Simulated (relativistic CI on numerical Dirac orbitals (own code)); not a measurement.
## Line list: Electric-dipole lines, Pa42+

Calculated at this level of theory: Dirac-Coulomb-Breit CI, orbitals from a KLI potential per configuration, model QED, unscaled Slater integrals (own radial code, finite nucleus).

CI space (outside the closed core [Ar] 3d10): 4s2 4p6 4d10 4f3, 4s2 4p6 4d9 4f4, 4s2 4p6 4d10 4f2 5s, 4s2 4p5 4d10 4f4, 4s2 4p6 4d10 4f2 5p, 4s2 4p6 4d10 4f 5s2, 4s 4p6 4d10 4f4, 4s2 4p4 4d10 4f5, 4s2 4p6 4d10 4f 5s 5p, 4s2 4p6 4d10 4f2 5d, 4s2 4p6 4d9 4f3 5s, 4s2 4p6 4d10 4f 5p2, 4s2 4p6 4d10 4f 5s 5d, 4s2 4p6 4d9 4f2 5s2, 4s2 4p6 4d10 4f2 5f, 4s2 4p6 4d9 4f3 5p, 4s2 4p6 4d10 4f 5p 5d, 4p6 4d10 4f5, 4s2 4p6 4d10 4f2 5g, 4s2 4p6 4d10 4f2 6s, 4s2 4p6 4d10 4f 5d2, 4s2 4p6 4d10 4f2 6p, 4s2 4p5 4d10 4f3 5s, 4s2 4p5 4d10 4f2 5s2, 4s2 4p6 4d10 4f2 6d, 4s2 4p6 4d10 4f2 6g, 4s2 4p6 4d10 4f2 7s, 4s 4p6 4d10 4f2 5s2, 4p6 4d10 4f4 5s. Levels of other configurations are missing.

| λ vac (nm) | Lower | Upper | A (s⁻¹) | gf | Branching (%) |
| --- | --- | --- | --- | --- | --- |
| 3.6159 | 4s2 4p6 4d10 4f3 4I°_9/2 [1] | 4s2 4p6 4d9 4f4 4H_7/2 [362] | 6.71e+10 | 1.05e-01 | 15.5 |
| 3.6836 | 4s2 4p6 4d10 4f3 4I°_9/2 [1] | 4s2 4p6 4d9 4f4 2H_11/2 [294] | 5.75e+10 | 1.40e-01 | 57.3 |
| 3.6881 | 4s2 4p6 4d10 4f3 2D°_3/2 [2] | 4s2 4p6 4d9 4f4 2F_5/2 [371] | 9.89e+10 | 1.21e-01 | 20.2 |
| 3.6908 | 4s2 4p6 4d10 4f3 4I°_9/2 [1] | 4s2 4p6 4d9 4f4 4G_11/2 [287] | 6.26e+10 | 1.53e-01 | 63.0 |
| 3.6975 | 4s2 4p6 4d10 4f3 4I°_9/2 [1] | 4s2 4p6 4d9 4f4 4K_11/2 [282] | 9.53e+11 | 2.35e+00 | 90.0 |
| 3.7198 | 4s2 4p6 4d10 4f3 4I°_9/2 [1] | 4s2 4p6 4d9 4f4 4H_11/2 [256] | 4.31e+10 | 1.07e-01 | 69.4 |
| 3.7231 | 4s2 4p6 4d10 4f3 4I°_9/2 [1] | 4s2 4p6 4d9 4f4 4H_11/2 [253] | 3.97e+10 | 9.89e-02 | 74.7 |
| 3.7371 | 4s2 4p6 4d10 4f3 4G°_5/2 [4] | 4s2 4p6 4d9 4f4 2F_5/2 [371] | 3.17e+11 | 3.99e-01 | 64.9 |
| 3.7403 | 4s2 4p6 4d10 4f3 4G°_5/2 [4] | 4s2 4p6 4d9 4f4 2F_7/2 [368] | 1.10e+11 | 1.85e-01 | 60.0 |
| 3.7419 | 4s2 4p6 4d10 4f3 4I°_9/2 [1] | 4s2 4p6 4d9 4f4 4G_11/2 [239] | 4.13e+10 | 1.04e-01 | 59.0 |
| 3.7427 | 4s2 4p6 4d10 4f3 4I°_11/2 [3] | 4s2 4p6 4d9 4f4 4K_13/2 [364] | 2.68e+11 | 7.88e-01 | 48.0 |
| 3.7445 | 4s2 4p6 4d10 4f3 4G°_5/2 [4] | 4s2 4p6 4d9 4f4 4H_7/2 [362] | 2.70e+11 | 4.54e-01 | 62.6 |
| 3.7648 | 4s2 4p6 4d10 4f3 2G°_9/2 [5] | 4s2 4p6 4d9 4f4 4G_11/2 [388] | 1.50e+11 | 3.81e-01 | 68.0 |
| 3.7662 | 4s2 4p6 4d10 4f3 2G°_9/2 [5] | 4s2 4p6 4d9 4f4 2H_9/2 [387] | 1.49e+11 | 3.16e-01 | 37.6 |
| 3.7707 | 4s2 4p6 4d10 4f3 4I°_9/2 [1] | 4s2 4p6 4d9 4f4 2H_11/2 [215] | 3.92e+10 | 1.00e-01 | 74.4 |
| 3.7742 | 4s2 4p6 4d10 4f3 2G°_9/2 [5] | 4s2 4p6 4d9 4f4 2I_11/2 [380] | 1.23e+11 | 3.16e-01 | 58.3 |
| 3.7745 | 4s2 4p6 4d10 4f3 4I°_13/2 [6] | 4s2 4p6 4d9 4f4 2K_15/2 [396] | 1.73e+11 | 5.92e-01 | 70.5 |
| 3.7783 | 4s2 4p6 4d10 4f3 4I°_13/2 [6] | 4s2 4p6 4d9 4f4 2K_15/2 [395] | 2.51e+11 | 8.58e-01 | 62.3 |
| 3.7919 | 4s2 4p6 4d10 4f3 2G°_7/2 [9] | 4s2 4p6 4d9 4f4 4G_7/2 [394] | 2.29e+11 | 3.95e-01 | 62.0 |
| 3.7963 | 4s2 4p6 4d10 4f3 4I°_11/2 [3] | 4s2 4p6 4d9 4f4 4I_13/2 [311] | 9.24e+10 | 2.79e-01 | 69.1 |
| 3.7963 | 4s2 4p6 4d10 4f3 4I°_13/2 [6] | 4s2 4p6 4d9 4f4 4H_13/2 [378] | 5.66e+10 | 1.71e-01 | 46.4 |
| 3.8004 | 4s2 4p6 4d10 4f3 2G°_7/2 [9] | 4s2 4p6 4d9 4f4 2H_9/2 [387] | 2.18e+11 | 4.71e-01 | 54.9 |
| 3.8060 | 4s2 4p6 4d10 4f3 4I°_9/2 [1] | 4s2 4p6 4d9 4f4 4G_9/2 [186] | 1.44e+11 | 3.13e-01 | 90.0 |
| 3.8102 | 4s2 4p6 4d10 4f3 4I°_13/2 [6] | 4s2 4p6 4d9 4f4 4K_13/2 [364] | 2.43e+11 | 7.41e-01 | 43.6 |
| 3.8113 | 4s2 4p6 4d10 4f3 4I°_9/2 [1] | 4s2 4p6 4d9 4f4 4H_9/2 [181] | 2.60e+11 | 5.66e-01 | 92.9 |
| 3.8163 | 4s2 4p6 4d10 4f3 2K°_15/2 [10] | 4s2 4p6 4d9 4f4 2K_15/2 [396] | 5.85e+10 | 2.05e-01 | 23.8 |
| 3.8189 | 4s2 4p6 4d10 4f3 2D°_3/2 [2] | 4s2 4p6 4d9 4f4 4G_5/2 [248] | 9.09e+10 | 1.19e-01 | 77.5 |
| 3.8201 | 4s2 4p6 4d10 4f3 2K°_15/2 [10] | 4s2 4p6 4d9 4f4 2K_15/2 [395] | 1.09e+11 | 3.83e-01 | 27.1 |
| 3.8209 | 4s2 4p6 4d10 4f3 4I°_13/2 [6] | 4s2 4p6 4d9 4f4 2K_15/2 [351] | 9.36e+10 | 3.28e-01 | 44.0 |
| 3.8211 | 4s2 4p6 4d10 4f3 4I°_11/2 [3] | 4s2 4p6 4d9 4f4 2I_13/2 [290] | 1.63e+11 | 5.00e-01 | 79.3 |
| 3.8310 | 4s2 4p6 4d10 4f3 4I°_11/2 [3] | 4s2 4p6 4d9 4f4 4K_11/2 [282] | 1.01e+11 | 2.67e-01 | 9.5 |
| 3.8320 | 4s2 4p6 4d10 4f3 4I°_11/2 [3] | 4s2 4p6 4d9 4f4 4G_9/2 [280] | 1.62e+11 | 3.56e-01 | 84.9 |
| 3.8324 | 4s2 4p6 4d10 4f3 4I°_11/2 [3] | 4s2 4p6 4d9 4f4 4K_13/2 [279] | 5.22e+10 | 1.61e-01 | 72.4 |
| 3.8350 | 4s2 4p6 4d10 4f3 4I°_9/2 [1] | 4s2 4p6 4d9 4f4 2G_7/2 [162] | 2.35e+11 | 4.15e-01 | 91.2 |
| 3.8402 | 4s2 4p6 4d10 4f3 4I°_11/2 [3] | 4s2 4p6 4d9 4f4 4I_13/2 [268] | 4.67e+10 | 1.45e-01 | 51.3 |
| 3.8423 | 4s2 4p6 4d10 4f3 4I°_13/2 [6] | 4s2 4p6 4d9 4f4 2H_11/2 [331] | 6.14e+10 | 1.63e-01 | 63.1 |
| 3.8425 | 4s2 4p6 4d10 4f3 2D°_3/2 [2] | 4s2 4p6 4d9 4f4 4G_5/2 [223] | 1.65e+11 | 2.20e-01 | 72.3 |
| 3.8455 | 4s2 4p6 4d10 4f3 4I°_13/2 [6] | 4s2 4p6 4d9 4f4 4G_11/2 [327] | 5.68e+10 | 1.51e-01 | 47.3 |
| 3.8509 | 4s2 4p6 4d10 4f3 2G°_9/2 [5] | 4s2 4p6 4d9 4f4 4F_7/2 [307] | 1.98e+11 | 3.52e-01 | 61.4 |
| 3.8522 | 4s2 4p6 4d10 4f3 2D°_3/2 [2] | 4s2 4p6 4d9 4f4 4F_3/2 [218] | 1.47e+11 | 1.31e-01 | 68.3 |
| 3.8723 | 4s2 4p6 4d10 4f3 4I°_11/2 [3] | 4s2 4p6 4d9 4f4 4H_11/2 [246] | 5.58e+10 | 1.51e-01 | 55.3 |
| 3.8749 | 4s2 4p6 4d10 4f3 2K°_15/2 [10] | 4s2 4p6 4d9 4f4 2I_13/2 [341] | 6.02e+10 | 1.90e-01 | 38.1 |
| 3.9117 | 4s2 4p6 4d10 4f3 4I°_13/2 [6] | 4s2 4p6 4d9 4f4 2K_15/2 [267] | 6.11e+10 | 2.24e-01 | 65.3 |
| 3.9366 | 4s2 4p6 4d10 4f3 4I°_13/2 [17] | 4s2 4p6 4d9 4f4 2K_15/2 [351] | 8.36e+10 | 3.11e-01 | 39.3 |
| 3.9516 | 4s2 4p6 4d10 4f3 4I°_15/2 [19] | 4s2 4p6 4d9 4f4 2L_17/2 [386] | 7.00e+10 | 2.95e-01 | 90.7 |

Terms are leading LS components. Brackets give the number of a level in order of energy, since labels repeat. The list gives strong lines, with weight on those to low levels, without lines whose two gauges differ by over a factor of 2.5, among the lowest 400 of 9933 levels, so that lines to higher ones, which can be the strongest, are missing. Levels whose partners in the same complex of configurations lie outside the list can be far off, and so can their lines. Rates are taken at the computed energies, electric ones in the length gauge.

At this charge energies of transitions that change n are usually good to better than 1 %, and those within a shell (Δn = 0) to a few per cent.

LS names give the leading component of a level, which can be under half, so a name can repeat, a term be missing and a line seem to break the LS rules.

The run behind this took 19 s of wall time on one thread (processor not recorded).
